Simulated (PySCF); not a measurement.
Effect of structural changes

Computed with quadratic response CAM-B3LYP/aug-cc-pVDZ first hyperpolarisability, Taylor convention, gas phase (PySCF). Geometry: PBE0-D3(BJ)/def2-SVP.

Each molecule in one low-energy conformer.

The calculation is non-relativistic, which matters for the atoms heavier than Zn.

Problem. How does the norm of the vector part βᵢ = ⅓ Σⱼ (βᵢⱼⱼ + βⱼᵢⱼ + βⱼⱼᵢ) of the static first hyperpolarisability change along this series?
- CSc1cccc2[se]nnc12 (H replaced by SCH3)
- CSc1cccc2nn[se]c12 (H replaced by SCH3)
- N#Cc1cccc2[se]nnc12 (H replaced by CN)
- N#Cc1cccc2nn[se]c12 (H replaced by CN)

Solution. 
| molecule | static β vector norm (au) | static β HRS (au) | S1 (eV) |
| --- | --- | --- | --- |
| CSc1cccc2[se]nnc12 | 924 | 362 | 3.65 |
| CSc1cccc2nn[se]c12 | 204 | 103 | 3.62 |
| N#Cc1cccc2[se]nnc12 | 290 | 110 | 3.49 |
| N#Cc1cccc2nn[se]c12 | 93 | 52 | 3.60 |

The norm of the vector part βᵢ = ⅓ Σⱼ (βᵢⱼⱼ + βⱼᵢⱼ + βⱼⱼᵢ) of the static first hyperpolarisability is lowest for N#Cc1cccc2nn[se]c12 and highest for CSc1cccc2[se]nnc12.

Run times: 4 timed runs behind this (inputs of 14 to 17 atoms) needed 1.7 to 2.2 min of wall time each, on one thread of various AMD EPYC, Arm Neoverse and Intel Xeon processors. The hosts were shared with other jobs, which can slow a run.
